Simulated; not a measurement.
Computed order of ionisation of oganesson. At each step one electron was removed from each of the four highest sub-shells of the ion before, moves of one valence electron (up to charge 6) and the configuration listed by NIST were tried, and the lowest configuration was kept. Method: Dirac Kohn-Sham, relativistic LDA (MacDonald-Vosko exchange, VWN5 correlation), spin-unpolarised, spherical densities, finite nucleus; Fermi nuclear charge, rms radius of each element as measured or else 0.836 A^(1/3) + 0.57 fm; computed with a radial shooting solver on a logarithmic mesh with Libxc functionals. Sub-shells are occupied by j as written (lower j first in brackets).

| species | lowest configuration found | margin to the next tried (eV) | IE (eV) |
|---|---|---|---|
| Og14+ | [Rn] 5f14 6d(3/2: 4, 5/2: 0) | 9.702 | 254.58 |
| Og15+ | [Rn] 5f14 6d(3/2: 3, 5/2: 0) | 64.751 | 274.97 |
| Og16+ | [Rn] 5f14 6d(3/2: 2, 5/2: 0) | 65.672 | 295.68 |
| Og17+ | [Rn] 5f14 6d(3/2: 1, 5/2: 0) | 66.597 | 316.68 |
| Og18+ | [Rn] 5f14 | 67.529 | 406.43 |
| Og19+ | [Hg] 5f14 6p(1/2: 2, 3/2: 3) | 77.781 | 429.94 |
| Og20+ | [Hg] 5f14 6p(1/2: 2, 3/2: 2) | 81.186 | 453.67 |
| Og21+ | [Hg] 5f14 6p(1/2: 2, 3/2: 1) | 84.726 | 477.58 |
| Og22+ | [Hg] 5f14 6p(1/2: 2, 3/2: 0) | 88.425 | 593.95 |
| Og23+ | [Hg] 5f(5/2: 6, 7/2: 7) 6p(1/2: 2, 3/2: 0) | 2.088 | 627.37 |
| Og24+ | [Hg] 5f(5/2: 6, 7/2: 7) 6p(1/2: 1, 3/2: 0) | 2.786 | 656.23 |
| Og25+ | [Hg] 5f(5/2: 6, 7/2: 7) | 5.701 | 694.02 |
| Og26+ | [Hg] 5f(5/2: 6, 7/2: 6) | 11.361 | 731.65 |
| Og27+ | [Hg] 5f(5/2: 6, 7/2: 5) | 11.616 | 769.82 |

Spin polarisation and multiplet splitting are left out, so open shells lie too high by an amount that depends on their filling.

Run times: 15 timed runs behind this took 0.18 to 0.21 s of wall time each (median 0.2 s), on one thread (processor not recorded).
